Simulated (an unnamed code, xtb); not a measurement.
PBE against PBE0 for Ge(Et)4, multiplicity 1. Each level is taken at its own relaxed geometries (xtb for GFN2-xTB; the unnamed code for the rest; where no basis is named, def2-SVP; DFT functionals carry a dispersion term only where D3 is named).

The structure compared is the lowest at PBE0 among those that both levels reach and that pass the checks made (modes over 15 cm⁻¹, clear bonding, no singlet with degenerate open orbitals and, where defined, T1 under 0.022 for singlets or 0.03 for open shells and <S²> within 0.1 of the pure value). Its geometry at PBE0:

```xyz
29

C     -2.4801     1.6016     0.0254
C     -1.9629     0.1716    -0.0885
Ge    -0.0001     0.0001     0.0000
C      0.6321     0.6240     1.7610
C      2.1334     0.4774     1.9839
C      0.8273     1.0944    -1.4170
C      0.3649     0.7566    -2.8303
C      0.5032    -1.8897    -0.2555
C     -0.0179    -2.8357     0.8210
H     -2.1836     2.0698     0.9778
H     -2.0913     2.2424    -0.7826
H     -3.5803     1.6481    -0.0275
H     -2.3908    -0.4560     0.7118
H     -2.2968    -0.2840    -1.0366
H      0.0723     0.0696     2.5338
H      0.3290     1.6792     1.8715
H      2.4568    -0.5737     1.9100
H      2.7154     1.0458     1.2407
H      2.4403     0.8398     2.9789
H      0.6194     2.1535    -1.1870
H      1.9215     0.9795    -1.3335
H     -0.7223     0.8940    -2.9484
H      0.8542     1.3912    -3.5875
H      0.5873    -0.2898    -3.0950
H      0.1398    -2.2021    -1.2495
H      1.6043    -1.9388    -0.3107
H      0.3572    -2.5632     1.8208
H     -1.1184    -2.8263     0.8768
H      0.2862    -3.8792     0.6360
```
Charge 0, spin multiplicity 1.

```tsv
quantity	GFN2-xTB	PBE	PBE0	PBE − PBE0
C[CH2][Ge]([CH2]C)([CH2]C)[CH2]C (C1) above C[CH2][Ge]([CH2]C)([CH2]C)[CH2]C (S4) [another conformation, C–C–Ge–C torsions 41/55/57/58/60/64° against 57/63°] (kcal/mol)	0.4	0.5	0.5	-0.1
mean C–C bond (Å)	1.522	1.533	1.525	+0.008
mean C–Ge bond (Å)	2.010	1.990	1.972	+0.018
mean C–H bond (Å)	1.089	1.111	1.103	+0.008
highest mode (cm⁻¹)	3027	3048	3138	-91
harmonic zero-point energy (kcal/mol)	161.92	159.09	164.25	-5.16
```

Energy differences are electronic, without zero-point terms. The ab initio and DFT runs are restricted. PBE started from a stationary point reached with GFN2-xTB; PBE0 started from a stationary point reached with GFN2-xTB. Only some starts were tried; other isomers or loose complexes may lie lower. Modes are matched by rank, not by symmetry. 

PBE0 is itself an approximate functional, so these are differences between two approximations. Differences are taken before rounding.
Bonds are judged by distance (1.2 times the sum of covalent radii, 1.32 for bridging hydrogen, 1.5 where pieces are held stiffly; atoms across a flat four-ring of two O, N, S or halogen bridges, and doubly bridged s-block atoms, are not joined).
